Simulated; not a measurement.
Reactions of CH7FN2Si, SMILES `CN[SiH](N)F`.

Isolated molecules relaxed with PBE0-D4/def2-TZVP; ΔE leaves out vibrations. CCSD(T)/CBS is the MP2 limit (def2-TZVPP, def2-QZVPP) plus CCSD(T) − MP2 in def2-TZVPP, frozen cores. This one scheme is used for every species. Open shells (•) are unrestricted, without spin–orbit coupling. One conformer a species, not always the lowest.

```json
{"reaction": "`CN[SiH](N)F` → `CNN` + `F[SiH]`", "CCSD(T)/CBS(def2) (kcal/mol)": "122.7"}
{"reaction": "`CN[SiH](N)F` + `CBO` → `CBOC` + `N[SiH](N)F`", "CCSD(T)/CBS(def2) (kcal/mol)": "2.4"}
{"reaction": "`CN[SiH](N)F` + H₂O → `CN[SiH](N)O` + H–F", "CCSD(T)/CBS(def2) (kcal/mol)": "?"}
{"reaction": "`CN[SiH](N)F` + `N[SiH2]N` → `N[SiH2]N[SiH](N)F` + CH₃NH₂", "CCSD(T)/CBS(def2) (kcal/mol)": "-2.2"}
{"reaction": "`CN[SiH](N)F` → `[CH3]`• + `[NH][SiH](N)F`•", "CCSD(T)/CBS(def2) (kcal/mol)": "99.6"}
{"reaction": "`CN[SiH](N)F` → `[CH2]` (triplet) + `N[SiH](N)F`", "CCSD(T)/CBS(def2) (kcal/mol)": "?"}
{"reaction": "`CN[SiH](N)F` + dimethylamine → `CN(C)[SiH](N)F` + CH₃NH₂", "CCSD(T)/CBS(def2) (kcal/mol)": "0.0"}
{"reaction": "`CN[SiH](N)F` + H₂ → `CN[SiH2]N` + H–F", "CCSD(T)/CBS(def2) (kcal/mol)": "35.3"}
{"reaction": "`CN[SiH](N)F` + SiH₄ → `CN[SiH](N)[SiH3]` + H–F", "CCSD(T)/CBS(def2) (kcal/mol)": "41.9"}
{"reaction": "`CN[SiH](N)F` → CH₃NH₂ + `N[Si]F`", "CCSD(T)/CBS(def2) (kcal/mol)": "?"}
```

Q: Fill in the missing values. (Estimate.)

A: Computed: `CN[SiH](N)F` + H₂O → `CN[SiH](N)O` + H–F: +12.0 kcal/mol; `CN[SiH](N)F` → `[CH2]` (triplet) + `N[SiH](N)F`: +94.2 kcal/mol; `CN[SiH](N)F` → CH₃NH₂ + `N[Si]F`: +50.2 kcal/mol.

Largest T1 diagnostic: 0.015, for `F[SiH]`.

Wall-clock times of runs on species here (2 to 15 atoms): PBE0-D4/def2-TZVPP single point (22 runs), 0.05 to 8.5 s each on 2 to 4 threads, plus one NVIDIA H100 GPU for 3 of the runs; PBE0-D4/def2-TZVP vibrational analysis (18 runs), 0.15 s to 3.8 min each on 2 to 4 threads. They ran on various AMD EPYC, Arm Neoverse and Intel Xeon processors (where recorded). Some hosts and some GPUs were shared with other jobs. The program was a development build.
